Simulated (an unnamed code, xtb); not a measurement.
C6H8ClO+: which of two isomers lies lower

Structure I: `C=C[C@H](Cl)CCC#[O+]`, a singlet. Structure II: `C[C@]1(Cl)[CH+]C=COC1`, a singlet. Both are isolated ions in the gas phase, relaxed with PBE0-D3(BJ)/def2-SVP; the shapes shown needn't be the lowest conformers.

I (Å):

```xyz
16

C    -1.0935   -4.4991   -0.4921
C    -0.5492   -3.5195    0.2303
C     0.0630   -2.3064   -0.3818
C    -0.6547   -1.0380    0.0817
C     0.0746    0.2079   -0.4802
C    -0.3233    1.4212    0.1236
Cl    1.8069   -2.1713    0.0877
O    -0.6357    2.3714    0.6281
H    -1.1042   -4.4752   -1.5863
H    -1.5431   -5.3706   -0.0101
H    -0.5314   -3.5696    1.3249
H     0.0527   -2.3799   -1.4796
H    -1.6982   -1.0613   -0.2659
H    -0.6541   -1.0044    1.1819
H     1.1682    0.0907   -0.2703
H    -0.0458    0.3367   -1.5737
```

II (Å):

| atom | x (Å) | y (Å) | z (Å) |
| --- | --- | --- | --- |
| C | 2.3313 | 0.7118 | 0.2454 |
| C | 1.6043 | -0.6147 | 0.1319 |
| C | 0.1631 | -0.5622 | 0.5215 |
| C | -0.4542 | -1.6364 | 1.0895 |
| C | 0.2897 | -2.8314 | 1.2152 |
| C | 2.3278 | -1.6994 | 0.9024 |
| Cl | 1.4631 | -1.0880 | -1.6123 |
| O | 1.5492 | -2.9049 | 1.0632 |
| H | 2.3536 | 1.0525 | 1.2919 |
| H | 1.8257 | 1.4721 | -0.3651 |
| H | 3.3631 | 0.6103 | -0.1191 |
| H | -0.4026 | 0.3388 | 0.2598 |
| H | -1.5226 | -1.6523 | 1.3097 |
| H | -0.1829 | -3.8006 | 1.4220 |
| H | 3.2556 | -2.0119 | 0.4090 |
| H | 2.5547 | -1.3540 | 1.9252 |

Energies in hartree; the thermal terms are from GFN2-xTB frequencies at re-optimised GFN2-xTB minima (ideal gas, soft modes damped towards free rotors, one conformer each, 298.15 K, 1 atm) and include the zero-point energy:

|  | I | II |
| --- | --- | --- |
| E, CCSD(T)/def2-SVP | −766.772569 | −766.789873 |
| E, MP2/def2-SVP | −766.666400 | −766.679039 |
| E, MP2/def2-TZVPP | −767.439959 | −767.453065 |
| zero-point energy | 0.121362 | 0.124355 |
| H(298 K) − E | 0.131364 | 0.133292 |
| G(298 K) − E | 0.086523 | 0.091819 |

Problem. Correct the CCSD(T) difference for the basis set by the MP2 change, then work out ΔE, ΔE₀, ΔH and ΔG for I → II in kJ/mol (1 Eh = 2625.50 kJ/mol) and the equilibrium ratio [II]/[I].

Solution. 1. Differences II − I: CCSD(T) −0.017304, MP2 in the small set −0.012639, MP2 in the large set −0.013106 Eh.
2. ΔE = −0.017304 + (−0.013106 − (−0.012639)) = −0.017771 Eh = −46.66 kJ/mol.
3. ΔE₀ = ΔE + ΔZPE = −0.017771 + (+0.002993) Eh = −38.80 kJ/mol.
4. ΔH = ΔE + (+0.001928) Eh = −41.60 kJ/mol.
5. ΔG = ΔE + (+0.005296) Eh = −32.75 kJ/mol, so ΔS = (ΔH − ΔG)/T = −29.7 J/(mol K).
6. kT = 0.9442 mEh, so K = [II]/[I] = exp(−ΔG/kT) = exp(+13.21) ≈ 5.5 × 10^5.

Structure II is favoured at this temperature. An error of 4 kJ/mol in ΔG would change K by a factor of 5. Mirror images and further conformers aren't counted.

As drawn, II has 2 C–O in place of 1 C≡O. Structure I has no ring, II a 6-membered ring.

Other levels gave ΔE = −115.7 (GFN2-xTB); −181.3 (HF/STO-3G, GFN2-xTB geometries); −82.2 (r2SCAN-D4/def2-SVP, GFN2-xTB geometries); −81.5 (PBE0-D3(BJ)/def2-SVP); −63.3 (HF/def2-SVP); −33.2 (MP2/def2-SVP); −45.4 (CCSD(T)/def2-SVP) kJ/mol. The correlated steps freeze 12 core orbitals. Programs: unnamed code, xtb 6.7.1.

Wall-clock times with 16 atoms in the input: unnamed code (10 runs), 0.24 to 50 s each. They ran on 4 threads of Arm Neoverse V1. The times give a sense of scale. The hosts were shared, so the times are rough. The unnamed code was a development build.
